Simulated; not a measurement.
The copernicium ion Cn52+, configuration [Kr] 4d10 4f12 5s2 (not the ground configuration).

All-electron calculation, Dirac Kohn-Sham, LDA (Slater exchange, Perdew-Wang correlation), spin-unpolarised, spherical densities, finite nucleus; open shells fill j = l - 1/2 first; Fermi nuclear charge, rms radius 6.07 fm (estimated from 0.836 A^(1/3) + 0.57 fm). Program: a radial shooting solver on a logarithmic mesh with Libxc functionals.

Energy parts (hartree):
| part | energy |
|---|---|
| total | -45641.3942 |
| kinetic | 65727.4067 |
| electron-nucleus | -121593.7377 |
| Hartree | 10808.3198 |
| exchange-correlation | -583.3830 |

Orbitals (lengths in bohr, moments of r in powers of bohr; <r^-3> diverges for s and p1/2; r(max) is where P^2 peaks):
orbital,occ.,eigenvalue (hartree),<r^-3>,r(max),<r^2>,<r^4>
1s1/2,2,-7110.772,-,0.005287,0.0001412,6.266e-08
2s1/2,2,-1510.596,-,0.03466,0.002002,7.493e-06
2p1/2,2,-1475.970,-,0.02255,0.001285,3.882e-06
2p3/2,4,-1077.628,74170,0.03457,0.002430,0.00001169
3s1/2,2,-463.3860,-,0.09969,0.01318,0.0002674
3p1/2,2,-446.1074,-,0.09051,0.01147,0.0002143
3p3/2,4,-349.1985,20340,0.1137,0.01734,0.0004703
3d3/2,4,-321.7310,3690,0.08580,0.01266,0.0002813
3d5/2,6,-305.0799,2456,0.09146,0.01414,0.0003428
4s1/2,2,-185.8532,-,0.2189,0.05755,0.004709
4p1/2,2,-177.3774,-,0.2127,0.05545,0.004471
4p3/2,4,-148.4049,6328,0.2535,0.07705,0.008469
4d3/2,4,-135.1490,1140,0.2385,0.07185,0.007700
4d5/2,6,-130.3078,734.6,0.2487,0.07763,0.008923
4f5/2,6,-113.3222,205.1,0.2005,0.06381,0.006561
4f7/2,6,-111.8320,186.2,0.2047,0.06618,0.007008
5s1/2,2,-96.82914,-,0.4164,0.1907,0.04910
5p1/2,0,-92.78811,-,0.4166,0.1923,0.05038
5p3/2,0,-81.91274,2498,0.4774,0.2462,0.08191
6s1/2,0,-59.79018,-,0.6926,0.4842,0.3092

The highest occupied level is 5s1/2 at -2634.9 eV. The electron density at the nucleus is 3.482e+07 e/bohr^3. Summed over all electrons, <r^2> = 2.719 bohr^2, which gives a Langevin (diamagnetic) susceptibility term of -2.15 x 10^-6 cm^3/mol. The density falls to 0.001 e/bohr^3 at r = 0.93 bohr.

The run behind this took 0.13 s (wall time) on one thread (processor not recorded).
